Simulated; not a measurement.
Total energies of `C[O][Al-]([CH3])([CH3])[PH3+]`.

Z-matrix (Å, degrees):
```
C
O 1 1.390
H 1 1.097 2 110.4
H 1 1.099 2 111.2 3 -118.8
H 1 1.100 2 113.0 3 120.3
Al 2 1.723 1 131.2 3 -131.6
C 6 1.958 2 114.7 1 166.7
C 6 1.965 2 117.9 1 10.8
P 6 2.617 2 91.1 1 -92.3
H 7 1.094 6 112.1 2 34.9
H 7 1.096 6 110.7 2 -84.2
H 7 1.095 6 112.4 2 156.6
H 8 1.095 6 111.7 2 -162.5
H 8 1.096 6 110.8 2 78.8
H 8 1.095 6 113.2 2 -41.1
H 9 1.413 6 128.8 2 177.9
H 9 1.410 6 114.3 2 -58.8
H 9 1.411 6 115.5 2 53.3
```

The species carries charge 0 and has multiplicity 1. The geometry is a stationary point of PBE0-D4/def2-TZVP. It is one conformer, not always the lowest. Basis def2-TZVPP.

RPA on PBE orbitals: Hartree–Fock energy of these orbitals -778.18869 Eh, correlation -1.77100 Eh (frozen core).

```tsv
functional	energy without D4 (Eh)	D4 term (kJ/mol)
LDA (SPW92)	-776.65827	–
revPBE	-780.51034	-105.7
BLYP	-780.60073	-80.3
B97M-V	-780.53268	–
PBE0	-780.21691	-33.3
B3LYP	-780.75613	-60.7
r2SCANh	-780.51776	-11.4
HSE06 (plane-wave form)	-780.19208	-31.3
BHLYP	-780.58064	-48.2
LC-ωPBE	-780.40161	–
ωB97X-V	-780.54660	–
ωB97M-V	-780.54897	–
B2PLYP	-780.28633	–
PBE-QIDH	-780.02099	–
```

**Question.** Give the same for PBE, r2SCAN, r2SCAN0, CAM-B3LYP. (An estimate is asked.)

**Answer.** Computed: 
```csv
functional,energy without D4 (Eh),D4 term (kJ/mol)
PBE,-780.13510,-38.3
r2SCAN,-780.53001,-10.7
r2SCAN0,-780.50082,-12.5
CAM-B3LYP,-780.61455,-34.3
```

B3LYP takes the VWN-RPA correlation (the form of Gaussian; ORCA's B3LYP/G). HSE06 is the plane-wave form, built on full-range PBE exchange. The double hybrids freeze the cores in their second-order part.

LC-ωPBE has ω = 0.4 bohr⁻¹.

Wall-clock times of runs on this molecule (18 atoms): LC-wPBE/def2-TZVPP single point, 4.1 s; PBE0-D4/def2-TZVPP single point, 4.7 s; B97M-V/def2-TZVPP single point, 9 s; wB97X-V/def2-TZVPP single point, 11 s; wB97M-V/def2-TZVPP single point, 15 s; PBE0-D4/def2-TZVP relaxation, 1.7 min. They ran on 4 threads of Intel Xeon Platinum 8488C. The hosts were shared with other jobs. The program was a development build.
